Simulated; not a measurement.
Program: an electronic-structure code.

Input file:

```yaml
crystal:
  periodic: [false, false, false]
  atoms:
    - { symbol: Si, position_ang: [-2.039557, 0.477216, 1.078698] }
    - { symbol: C, position_ang: [-0.466241, 0.121522, 0.059897] }
    - { symbol: Sb, position_ang: [0.408981, 1.9272, -1.008782] }
    - { symbol: "N", position_ang: [-0.024271, -1.047292, 0.047976] }
    - { symbol: Sn, position_ang: [1.643647, -1.850106, -0.882903] }
    - { symbol: H, position_ang: [-2.893095, 1.433176, 0.325697] }
    - { symbol: H, position_ang: [-1.640852, 1.115288, 2.358399] }
    - { symbol: H, position_ang: [-2.784151, -0.775353, 1.341681] }
    - { symbol: H, position_ang: [-0.214614, 2.982722, 0.180193] }
    - { symbol: H, position_ang: [1.896748, 1.784376, -0.179697] }
    - { symbol: H, position_ang: [1.112333, -3.328872, -1.533291] }
    - { symbol: H, position_ang: [2.209525, -0.793276, -2.1065] }
    - { symbol: H, position_ang: [2.812048, -2.081399, 0.333533] }
basis:
  gaussian: { orbitals: def2-SVP }
hamiltonian:
  xc: { name: BHLYP }
neb:
  order_check: false
  images: 9
  f_tol: 0.05
  max_iterations: 8
  initial_path: idpp
  optimiser: lbfgs
  climbing: immediate
  final_atoms:
    - { symbol: Si, position_ang: [-2.0989924, 0.48264239, 0.94481431] }
    - { symbol: C, position_ang: [-0.32870661, 0.11353238, 0.33690349] }
    - { symbol: Sb, position_ang: [1.1125309, 1.86559316, 0.47227529] }
    - { symbol: "N", position_ang: [-0.08288929, -1.03453663, -0.09025308] }
    - { symbol: Sn, position_ang: [1.65046688, -1.85765909, -0.86678821] }
    - { symbol: H, position_ang: [-2.02324088, 1.33911738, 2.15500269] }
    - { symbol: H, position_ang: [-2.81577618, -0.77435123, 1.25378137] }
    - { symbol: H, position_ang: [-2.81492893, 1.23408, -0.11377169] }
    - { symbol: H, position_ang: [-0.16654976, 2.98558398, 0.30975829] }
    - { symbol: H, position_ang: [1.39995488, 1.85869891, -1.2126731] }
    - { symbol: H, position_ang: [1.81228206, -3.35866252, -0.08366952] }
    - { symbol: H, position_ang: [1.3794847, -2.04378801, -2.53665386] }
    - { symbol: H, position_ang: [8.99686563, 5.15495129, 5.44617502] }
```

Launched with:

```bash
$ dft run input.yaml --threads 2 --pin off --max-ram 3072MiB --backend cpu --events-out ev --progress --plain --runs-dir out
```

Problem. What does the program answer?

Solution. The calculation hadn't finished when its time ran out.

```
[...]
Error: SIGTERM received: run cancelled behind 196 evaluations of the mean field
```

Timing: the BHLYP/def2-SVP path search behind this (13 atoms in its input) was stopped at its time limit after 90 s of wall time on 2 threads of Arm Neoverse V1, with a peak memory of 0.47 GiB. The host was shared, and the program was a development build.
